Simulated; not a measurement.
Trial structure: SnI4 (intended: SMILES [I][Sn]([I])([I])[I]), every atom displaced at random, sigma 0.20 A.

```xyz
5

I     -1.7503    -0.6209    -1.8508
Sn     0.3000     0.0753    -0.0556
I      0.6194     2.5832    -0.2159
I      1.9961    -1.4267    -0.1998
I     -1.1652    -0.6108     2.3222
```
Charge 0, spin multiplicity 1.

Problem. Does this structure survive relaxation with PBE0/def2-TZVP with def2 ECPs, restricted, and what comes out?

Solution. After 5 energy evaluations the energy has fallen by 165.6 kJ/mol and the intended bonds are there. The end point (Td): minimum.

Final geometry:
Distances (Å): I1–Sn2 2.668, Sn2–I3 2.668, Sn2–I4 2.668, Sn2–I5 2.668; angles (°): I1–Sn2–I3 109.5, I1–Sn2–I4 109.5, I1–Sn2–I5 109.5, I3–Sn2–I4 109.5, I3–Sn2–I5 109.5, I4–Sn2–I5 109.5.

Bonds are judged by distance (1.2 times the sum of covalent radii, 1.32 for bridging hydrogen, 1.5 where pieces are held stiffly; atoms across a flat four-ring of two O, N, S or halogen bridges, and doubly bridged s-block atoms, are not joined).
